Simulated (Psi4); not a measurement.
Someone meant to run Psi4 with MP2/STO-3G on H$_{9}$NSi$_{3}$, triplet, at a GFN2-xTB geometry (a higher spin typed on purpose: for a closed-shell molecule this is an excited state).

Psi4 was given this input:
```
memory 2 GB

molecule {
0 3
Si    0.29588846    1.70251023    0.48373777
N    -0.00000000    0.00000000    0.00000000
Si   -1.65400544   -0.53010415   -0.45094223
Si    1.35811698   -1.17240608   -0.03279554
H    -1.01382701    2.33135297    0.38956111
H     0.85534829    1.52194590    1.82432035
H     1.30231079    2.10473084   -0.50017945
H    -1.95043645    0.38073295   -1.55785906
H    -1.49893954   -1.94102467   -0.77486335
H    -2.39739895   -0.20205199    0.76664074
H     0.87160691   -2.19407132    0.89578860
H     1.31856941   -1.61128638   -1.42871119
H     2.51276655   -0.39032830    0.38530224
units bohr
}

set {
  basis sto-3g
  reference uhf
}

energy('mp2')
print_variables()
```

What the program printed (banner, timings and long lists left out):

```
    SCF Algorithm Type (re)set to DF.

   => Loading Basis Set <=

    Name: STO-3G
    Role: ORBITAL
    Keyword: BASIS

         ---------------------------------------------------------
                                   SCF
               by Justin Turney, Rob Parrish, Andy Simmonett
                          and Daniel G. A. Smith
                              UHF Reference
         ---------------------------------------------------------

  ==> Geometry <==

    Molecular point group: c1
    Full point group: C1

    Geometry (in Bohr), charge = 0, multiplicity = 3:

       Center              X                  Y                   Z               Mass
    ------------   -----------------  -----------------  -----------------  -----------------
         SI           0.295888460000     1.702510230000     0.483737770094    27.976926534650
         N           -0.000000000000     0.000000000000     0.000000000094    14.003074004430
         SI          -1.654005440000    -0.530104150000    -0.450942229906    27.976926534650
         SI           1.358116980000    -1.172406080000    -0.032795539906    27.976926534650
         H           -1.013827010000     2.331352970000     0.389561110094     1.007825032230
         H            0.855348290000     1.521945900000     1.824320350094     1.007825032230
         H            1.302310790000     2.104730840000    -0.500179449906     1.007825032230
         H           -1.950436450000     0.380732950000    -1.557859059906     1.007825032230
         H           -1.498939540000    -1.941024670000    -0.774863349906     1.007825032230
         H           -2.397398950000    -0.202051990000     0.766640740094     1.007825032230
         H            0.871606910000    -2.194071320000     0.895788600094     1.007825032230
         H            1.318569410000    -1.611286380000    -1.428711189906     1.007825032230
         H            2.512766550000    -0.390328300000     0.385302240094     1.007825032230

  Running in c1 symmetry.

  Rotational constants: A =      0.35642  B =      0.35642  C =      0.18822 [cm^-1]
  Rotational constants: A =  10685.12732  B =  10685.12730  C =   5642.69584 [MHz]
  Nuclear repulsion =  544.758062636073078

  Charge       = 0
  Multiplicity = 3
  Electrons    = 58
  Nalpha       = 30
  Nbeta        = 28

  ==> Algorithm <==

  SCF Algorithm Type is DF.
  DIIS enabled.
  MOM disabled.
  Fractional occupation disabled.
  Guess Type is SAD.
  Energy threshold   = 1.00e-08
[...]
  @DF-UHF Final Energy:  -904.34137170107124
    Total Energy =                       -904.3413717010712389
[...]
 Magnitude           :                                                    0.0000000

 ------------------------------------------------------------------------------------

  //>>>>>>>>>>>>>>>>>>>>>>>>>>>>>>>>>>>//
  //               DFMP2               //
  //<<<<<<<<<<<<<<<<<<<<<<<<<<<<<<<<<<<//

   => Loading Basis Set <=

    Name: (STO-3G AUX)
    Role: RIFIT
    Keyword: DF_BASIS_MP2

	 --------------------------------------------------------
	                          DF-MP2
	      2nd-Order Density-Fitted Moller-Plesset Theory

	        Rob Parrish, Justin Turney, Andy Simmonett,
	           Ed Hohenstein, and C. David Sherrill
	 --------------------------------------------------------

	 --------------------------------------------------------
	                 NBF =    41, NAUX =   360
	 --------------------------------------------------------
	   CLASS    FOCC     OCC    AOCC    AVIR     VIR    FVIR
	   ALPHA       0      30      30      11      11       0
	    BETA       0      28      28      13      13       0
	 --------------------------------------------------------

	-----------------------------------------------------------
	 ==================> DF-MP2 Energies <====================
	-----------------------------------------------------------
	 Reference Energy          =    -904.3413717010712389 [Eh]
	 Singles Energy            =      -0.0000000000000000 [Eh]
	 Same-Spin Energy          =      -0.0258405550667406 [Eh]
	 Opposite-Spin Energy      =      -0.1171494264992503 [Eh]
	 Correlation Energy        =      -0.1429899815659909 [Eh]
	 Total Energy              =    -904.4843616826371999 [Eh]
	-----------------------------------------------------------
	 ================> DF-SCS-MP2 Energies <==================
	-----------------------------------------------------------
	 SCS Same-Spin Scale       =       0.3333333333333333 [-]
	 SCS Opposite-Spin Scale   =       1.2000000000000000 [-]
	 SCS Same-Spin Energy      =      -0.0086135183555802 [Eh]
	 SCS Opposite-Spin Energy  =      -0.1405793117991004 [Eh]
	 SCS Correlation Energy    =      -0.1491928301546806 [Eh]
	 SCS Total Energy          =    -904.4905645312259139 [Eh]
	-----------------------------------------------------------

  Variable Map:
  ----------------------------------------------------------------------------
[...]
  Array Variable Map:
  ----------------------------------------------------------------------------
[...]
[...]
```

Q: Why isn't this the intended calculation, and what should change?

A: Units bohr was typed over coordinates in ångström. The run ends without an error, but with the wrong result: -904.48436 Eh against -915.73875 Eh for the correct input (11.25 Eh). Signs: nuclear repulsion 544.76 Eh in place of 288.27 Eh; MP2 correlation energy -0.1430 Eh in place of -0.1700 Eh. Mend: drop the line.
```diff
-units bohr
 }
```
